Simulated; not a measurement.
Born–Oppenheimer molecular dynamics of C₃H₇ClSi (12 atoms, charge 0, multiplicity 1). It starts from a relaxed structure.

These are results of RKS r2SCAN/6-31G, not measurements.

```
ensemble        : NVT, Nosé–Hoover chain
time step       : 0.25 fs
steps asked     : 250
set temperature : 300 K
thermostat      : time constant 1 fs, chain length 1
seed            : 800495
```

First frame:

```xyz
12
Properties=species:S:1:pos:R:3
C -1.442 -0.585 0.428
C -0.222 0.316 0.386
Si 1.605 -0.310 0.241
C 0.431 0.592 -0.963
Cl 0.696 2.376 -1.438
H -1.647 -0.914 1.453
H -1.302 -1.482 -0.188
H -2.329 -0.053 0.053
H -0.291 1.199 1.024
H 2.676 0.495 0.891
H 1.880 -1.755 -0.029
H 0.023 0.066 -1.825
```

**Question.** How far do the bonds stretch over the last three quarters of this one trajectory? (Pairs bonded in most of those frames.)

**Answer.** 
```
   bond  mean (Å)  spread (Å)  shortest  longest
  C1–C2     1.526       0.027      1.48     1.57
  C1–H6     1.097       0.005      1.09     1.11
  C1–H7     1.105       0.044      1.03     1.19
  C1–H8     1.100       0.018      1.07     1.14
 C2–Si3     1.919       0.036      1.88     1.99
  C2–C4     1.541       0.023      1.50     1.57
  C2–H9     1.095       0.029      1.05     1.15
 Si3–C4     1.937       0.053      1.86     2.01
Si3–H10     1.500       0.026      1.45     1.54
Si3–H11     1.502       0.029      1.46     1.56
 C4–Cl5     1.879       0.020      1.85     1.90
 C4–H12     1.092       0.024      1.05     1.14
```

Mean temperature of the second half: 301 K. The conserved energy stayed within 0.11 meV per atom of its start (net change 0.048 meV per atom), so the integration is sound. A run of 0.062 ps of so small a system gives no equilibrium averages. Limits of this set-up: no polarisation functions.

The run took 25 min on 2 threads of Arm Neoverse N1, on a shared host, peak memory 0.15 GiB.
